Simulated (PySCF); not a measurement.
[V(NCSe)4]- holds V(III), d2, at total charge -1. The structure is a PBE0-D3(BJ)/def2-SVP geometry optimised for multiplicity 3; coordination tetrahedral, point group C3v, metal–donor distances 1.91 Å.

Method (PySCF 2.14, density fitting): CASSCF(2,5) with orbitals averaged over all microstates of the shell, strongly contracted NEVPT2 on the averaged canonical orbitals; basis x2c-TZVPall on the metal, x2c-SVPall elsewhere; spin-free X2C; IEF-PCM dichloromethane; spin-orbit coupling by state interaction with the mean-field operator over all roots.

CASSCF energies above the lowest CASSCF root:

```csv
state,CASSCF / cm⁻¹
3A2,0
3E (from 3T2),8621
3A1 (from 3T2),8628
1E,13491
3E (from 3T1),14114
3A2 (from 3T1),14170
1A1 (from 1T2),21650
1E (from 1T2),21659
1A1,22360
3A2 (from 3T1),24415
3E (from 3T1),24443
1E (from 1T1),25594
1A2 (from 1T1),25600
1E,31066
1T2-like,32961
1A1,55157
```

Problem. How does dynamic correlation (SC-NEVPT2) move these states?

Solution. 
| state | NEVPT2 / cm⁻¹ | shift / cm⁻¹ |
| --- | --- | --- |
| 3A2 | 0 | 0 |
| 3E (from 3T2) | 9069 | +449 |
| 3A1 (from 3T2) | 9073 | +444 |
| 1E | 11329 | -2162 |
| 3E (from 3T1) | 14466 | +351 |
| 3A2 (from 3T1) | 14507 | +336 |
| 1A1 (from 1T2) | 19955 | -1695 |
| 1E (from 1T2) | 19965 | -1694 |
| 1A1 | 19545 | -2815 |
| 3A2 (from 3T1) | 22283 | -2133 |
| 3E (from 3T1) | 22309 | -2133 |
| 1E (from 1T1) | 23551 | -2043 |
| 1A2 (from 1T1) | 23554 | -2046 |
| 1E | 29680 | -1386 |
| 1T2-like | 31236 | -1726 |
| 1A1 | 46940 | -8217 |

NEVPT2 on the d shell alone tends to put d–d bands too high for such charged or covalently bound ions.

Timing: the PySCF run behind this (13 atoms in its input) took 93 s on one thread of Intel Xeon Platinum 8488C, with a peak memory of 1.2 GiB. The host was shared with other jobs, which can slow a run.
